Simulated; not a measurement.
Which is lower?

The two ends of one reaction step of CH₆BNO, closed shell (PBE0-D4/def2-TZVP).

A:

```
10
angstrom
B -0.9872 0.5858 -0.1902
N 0.3413 0.1439 -0.1168
C 0.7782 -1.0942 0.4822
O -1.3697 1.7689 -0.7659
H -0.6482 2.2896 -1.1257
H -1.8557 -0.0976 0.2726
H 1.0893 0.7021 -0.4988
H 1.4612 -0.9250 1.3212
H 1.2827 -1.7434 -0.2410
H -0.0918 -1.6300 0.8623
```

B:

```xyz
10
angstrom
B -1.1492 0.9798 0.1851
N 0.3707 0.3972 -0.2699
C 0.5736 -1.0152 0.0832
O -1.8990 1.2696 -0.7686
H 0.3597 0.5326 -1.2782
H -1.1900 0.9713 1.3948
H 1.1132 0.9720 0.1200
H 0.4714 -1.1237 1.1627
H 1.5537 -1.3779 -0.2290
H -0.2041 -1.6054 -0.4000
```

Program: an electronic-structure code. Basis: def2-TZVPP. Cores are frozen in the correlated methods. B3LYP uses VWN-RPA correlation.

(1) Which structure is lower at CCSD(T), and by how much? (To be estimated.)

The T1 diagnostic stays at or below 0.015.

## Answers

(1) Computed: A, by 1.198 eV (electronic energy, against the other). By their contacts, A is CH₆BNO ([CH3][NH][BH][OH]) and B is CH₆BNO ([CH3][NH2][BH][O]).

All methods give the same order:

```json
{"method": "SPW92", "E(B) − E(A) (eV)": "1.251"}
{"method": "PBE-D4", "E(B) − E(A) (eV)": "1.139"}
{"method": "BLYP-D4", "E(B) − E(A) (eV)": "1.092"}
{"method": "r2SCAN-D4", "E(B) − E(A) (eV)": "1.212"}
{"method": "B97M-V", "E(B) − E(A) (eV)": "1.230"}
{"method": "PBE0-D4", "E(B) − E(A) (eV)": "1.264"}
{"method": "B3LYP-D4", "E(B) − E(A) (eV)": "1.209"}
{"method": "r2SCAN0-D4", "E(B) − E(A) (eV)": "1.304"}
{"method": "BHLYP-D4", "E(B) − E(A) (eV)": "1.344"}
{"method": "CAM-B3LYP-D4", "E(B) − E(A) (eV)": "1.265"}
{"method": "wB97X-V", "E(B) − E(A) (eV)": "1.248"}
{"method": "wB97M-V", "E(B) − E(A) (eV)": "1.234"}
{"method": "B2PLYP", "E(B) − E(A) (eV)": "1.194"}
{"method": "PBE-QIDH", "E(B) − E(A) (eV)": "1.287"}
{"method": "RPA on PBE", "E(B) − E(A) (eV)": "1.146"}
{"method": "HF", "E(B) − E(A) (eV)": "1.463"}
{"method": "MP2", "E(B) − E(A) (eV)": "1.174"}
{"method": "CCSD", "E(B) − E(A) (eV)": "1.254"}
{"method": "CCSD(T)", "E(B) − E(A) (eV)": "1.198"}
```

Labels in which every atom is bracketed show which atoms are joined, not bond orders.

For scale, one of the runs: CCSD(T)/def2-TZVPP, 208 basis functions, launched by `dft run in.yaml --threads 4 --pin off --events-out ev --progress --plain --max-ram 9574MiB`. The run took 43 s on 4 CPU threads of an Arm Neoverse V2 (shared host), with 3 GiB of host memory at its peak.
